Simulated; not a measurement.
Two structures of C₃H₈OZn, singlet, reached by relaxing down either side of one saddle point (PBE0-D4/def2-TZVP). Energies are electronic, without zero-point energy. Program: an electronic-structure code. Basis: def2-TZVPP and def2-QZVPP. Cores are frozen in the correlated methods. The 3s and 3p shells of Cu and Zn are frozen; filled d shells are correlated. Extrapolation: Hartree–Fock as exp(−7.88 √X), correlation as X^−2.97. First:

```xyz
13
angstrom
Zn -0.3820 -0.8412 -0.0844
C 1.2244 -1.0676 1.0118
C -2.0163 -0.9187 -1.1402
O -0.0473 1.7052 -0.3603
C 0.8983 2.2421 0.1480
H 1.1739 -0.4800 1.9342
H 1.3563 -2.1126 1.3046
H 2.1298 -0.7688 0.4737
H -2.7795 -0.2638 -0.7099
H -2.4317 -1.9278 -1.1981
H -1.8279 -0.5727 -2.1606
H 1.0621 3.3304 0.0437
H 1.6400 1.6752 0.7376
```

Second:

Zn1  (-1.046, 0.180, -0.650)
C2  (1.579, -0.102, 0.980)
C3  (-2.360, -1.085, -1.253)
O4  (0.083, 1.462, -0.151)
C5  (1.280, 1.320, 0.549)
H6  (0.788, -0.482, 1.635)
H7  (1.657, -0.762, 0.108)
H8  (2.524, -0.166, 1.528)
H9  (-3.368, -0.694, -1.103)
H10  (-2.269, -2.021, -0.698)
H11  (-2.229, -1.302, -2.315)
H12  (2.110, 1.687, -0.073)
H13  (1.252, 1.964, 1.441)
(Å)

(1) Which bonds change from the first to the second?

(2) Give the saddle point's structure and its height above each. (To be estimated.)

The T1 diagnostic stays at or below 0.017.

Results:

(1) C₂H₆Zn ([CH3][Zn][CH3]) + CH₂O ([CH2][O]) → C₃H₈OZn ([CH3][CH2][O][Zn][CH3]); bonds formed: Zn1–O4, C2–C5; bonds broken: Zn1–C2.

(2) Computed: 84.5 kJ/mol above the first and 199.5 kJ/mol above the second (CCSD(T) at an estimated basis limit (MP2 extrapolated from triple and quadruple zeta, plus CCSD(T) − MP2 in triple zeta)).
Zn1  (-0.514, 0.024, -0.312)
C2  (1.225, -0.470, 0.821)
C3  (-2.009, -0.968, -1.059)
O4  (-0.075, 1.976, -0.341)
C5  (0.966, 1.642, 0.315)
H6  (0.691, -0.896, 1.678)
H7  (1.513, -1.282, 0.142)
H8  (2.148, -0.037, 1.198)
H9  (-2.939, -0.414, -0.915)
H10  (-2.109, -1.950, -0.593)
H11  (-1.861, -1.109, -2.132)
H12  (1.941, 1.625, -0.192)
H13  (1.022, 1.858, 1.390)
(Å)

Labels in which every atom is bracketed show which atoms are joined, not bond orders.

For scale, one of the runs: CCSD(T)/def2-TZVPP, 300 basis functions, launched by `dft run in.yaml --threads 4 --pin off --events-out ev --progress --plain --max-ram 66560MiB --backend cuda --devices 0, --max-vram 37GiB`. Hardware: 4 CPU threads of an AMD EPYC 7R13 and a share of one NVIDIA H100, shared host. Wall time 16 s; peak host memory 0.86 GiB.
